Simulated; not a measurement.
The numbers below are computed, except where a source is named.
Am III, 93 electrons, occupied as [Rn] 5f7. Code: a radial shooting solver on a logarithmic mesh with Libxc functionals. Model: scalar-relativistic Kohn-Sham, PBE, spin-unpolarised, spherical densities, finite nucleus; Fermi nuclear charge, rms radius 5.9048 fm.

Radial electron density D(r) = 4 pi r^2 rho(r):

```
   r/bohr * D(r) (the largest magnitude, 187, reaches the edge; | marks zero)
0.0007101 |    *
0.0009471 |      *
 0.001273 |         *
 0.001712 |              *
 0.002302 |                   *
  0.00307 |                         *
 0.004128 |                               *
 0.005549 |                                     *
 0.007461 |                                        *
 0.009951 |                                       *
  0.01338 |                                    *
  0.01799 |                                   *
  0.02399 |                                         *
  0.03225 |                                                   *
  0.04337 |                                                      *
   0.0583 |                                              *
  0.07776 |                                            *
   0.1046 |                                                    *
   0.1406 |                                              *
    0.189 |                                 *
   0.2521 |                                     *
   0.3389 |                                *
   0.4556 |                *
   0.6126 |            *
    0.817 |         *
    1.098 |     *
    1.477 |  *
     1.97 | *
    2.648 *
    3.561 *
    4.787 *
```

D(r) has 4 maxima, at r = 0.00802, 0.0404, 0.113, 0.277 bohr, and minima at 0.0165, 0.0712, 0.198 bohr, inside which lie 1.84, 10.78, 30.09 electrons.

Timing: the calculation behind this took 0.18 s (wall time) on one thread (processor not recorded).
